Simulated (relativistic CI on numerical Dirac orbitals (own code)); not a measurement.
**Line list: Electric-dipole lines, Md54+**

Calculated at this level of theory: Dirac-Coulomb-Breit CI, orbitals from a KLI potential per configuration, QED by a radiative potential, unscaled Slater integrals (own radial code, finite nucleus).

Configurations in the expansion (outside the closed core [Ar] 3d10): 4s2 4p6 4d10 4f, 4s2 4p6 4d9 4f2, 4s2 4p5 4d10 4f2, 4s2 4p6 4d10 5s, 4s2 4p6 4d10 5p, 4s 4p6 4d10 4f2, 4s2 4p6 4d9 4f 5s, 4s2 4p6 4d10 5d, 4s2 4p6 4d9 4f 5p, 4s2 4p6 4d10 5f, 4s2 4p6 4d10 5g, 4s2 4p5 4d10 4f 5s, 4s2 4p6 4d10 6s, 4s2 4p6 4d10 6p, 4s2 4p6 4d9 4f 5f, 4s2 4p6 4d10 6d, 4s2 4p6 4d10 6f, 4s 4p6 4d10 5s2, 4s2 4p6 4d10 7s, 4s2 4p6 4d10 7p, 4s 4p6 4d10 4f 5p, 4s 4p6 4d10 5p2, 4s2 4p6 4d10 8s, 4p6 4d10 4f3, 4p6 4d9 4f4, 4p5 4d10 4f4, 4p6 4d9 4f3 5s. Double excitations out of closed p, d and f shells are left out; levels of such configurations are missing from the list, as are those of other unlisted configurations, and high levels can miss mixing partners. These lack a partner that the ground configuration has and come out too high: 4s2 4p6 4d9 4f 5p, 4s2 4p5 4d10 4f 5s, 4s2 4p6 4d9 4f 5f.

```tsv
λ vac (Å)	Lower	Upper	A (s⁻¹)	gf	Branching (%)
8.9762	4s2 4p6 4d10 4f 2F°_5/2 [1]	4s2 4p6 4d10 5g 2G_7/2 [349]	6.75e+13	6.52e+00	92.1
9.1098	4s2 4p6 4d10 4f 2F°_7/2 [2]	4s2 4p5 4d10 4f 5s 2F_7/2 [353]	1.40e+13	1.39e+00	76.5
9.1231	4s2 4p6 4d10 4f 2F°_7/2 [2]	4s2 4p6 4d10 5g 2G_9/2 [352]	6.29e+13	7.84e+00	96.3
9.1276	4s2 4p6 4d10 4f 2F°_5/2 [1]	4s2 4p5 4d10 4f 5s 2F_5/2 [341]	1.48e+13	1.11e+00	79.1
9.1279	4s2 4p6 4d10 4f 2F°_7/2 [2]	4s2 4p6 4d10 5g 2G_9/2 [351]	2.36e+13	2.95e+00	91.2
10.037	4s2 4p6 4d10 4f 2F°_5/2 [1]	4s2 4p6 4d9 4f 5p 2G_7/2 [261]	1.00e+13	1.21e+00	87.3
10.053	4s2 4p6 4d10 4f 2F°_7/2 [2]	4s2 4p6 4d9 4f 5p 2G_9/2 [288]	9.96e+12	1.51e+00	87.4
10.858	4s2 4p6 4d10 4f 2F°_7/2 [2]	4s2 4p6 4d9 4f 5p 2F_7/2 [235]	1.03e+13	1.45e+00	99.0
25.695	4s2 4p6 4d10 4f 2F°_5/2 [1]	4s2 4p6 4d9 4f2 2F_5/2 [99]	1.30e+13	7.75e+00	100.0
25.854	4s2 4p6 4d10 4f 2F°_7/2 [2]	4s2 4p6 4d9 4f2 2D_5/2 [109]	1.18e+13	7.08e+00	100.0
25.901	4s2 4p6 4d10 4f 2F°_5/2 [1]	4s2 4p6 4d9 4f2 2D_3/2 [97]	1.07e+13	4.31e+00	100.0
25.936	4s2 4p6 4d10 4f 2F°_7/2 [2]	4s2 4p6 4d9 4f2 2F_7/2 [107]	1.24e+13	1.00e+01	99.7
26.443	4s2 4p6 4d10 4f 2F°_7/2 [2]	4s2 4p6 4d9 4f2 2G_9/2 [106]	8.16e+12	8.56e+00	100.0
27.098	4s2 4p6 4d10 4f 2F°_5/2 [1]	4s2 4p6 4d9 4f2 2G_7/2 [83]	6.00e+12	5.28e+00	100.0
31.098	4s2 4p6 4d9 4f2 2L_17/2 [23]	4s2 4p5 4d10 4f2 2K°_15/2 [128]	2.38e+12	5.53e+00	73.1
31.147	4s2 4p6 4d9 4f2 2K_13/2 [6]	4s2 4p5 4d10 4f2 2I°_11/2 [114]	2.46e+12	4.30e+00	74.7
31.176	4s2 4p6 4d9 4f2 4K_15/2 [16]	4s2 4p5 4d10 4f2 4I°_13/2 [123]	2.40e+12	4.91e+00	73.5
31.251	4s2 4p6 4d9 4f2 4I_11/2 [9]	4s2 4p5 4d10 4f2 4H°_9/2 [116]	1.79e+12	2.62e+00	54.1
31.262	4s2 4p6 4d9 4f2 4H_13/2 [21]	4s2 4p5 4d10 4f2 4G°_11/2 [125]	2.20e+12	3.86e+00	67.1
31.664	4s2 4p6 4d10 4f 2F°_5/2 [1]	4s2 4p6 4d9 4f2 2G_7/2 [50]	1.42e+12	1.70e+00	99.7
```

Terms are leading LS components. Brackets give the number of a level in order of energy, since labels repeat. The list gives strong lines, with weight on those to low levels, without lines whose two gauges differ by over a factor of 2.5, among the lowest 400 of 3043 levels, so that lines to higher ones, which can be the strongest, are missing. Levels whose partners in the same complex of configurations lie outside the list can be far off, and so can their lines. Rates are taken at the computed energies, electric ones in the length gauge.

At this charge energies of transitions that change n are usually good to better than 1 %, and those within a shell (Δn = 0) to a few per cent.

LS names give the leading component of a level, which can be under half, so a name can repeat, a term be missing and a line seem to break the LS rules.

Cost: the run behind this took 2.3 s of wall time on one thread of Intel Xeon 6975P-C (Granite Rapids). The host was shared with other jobs, which can slow a run.
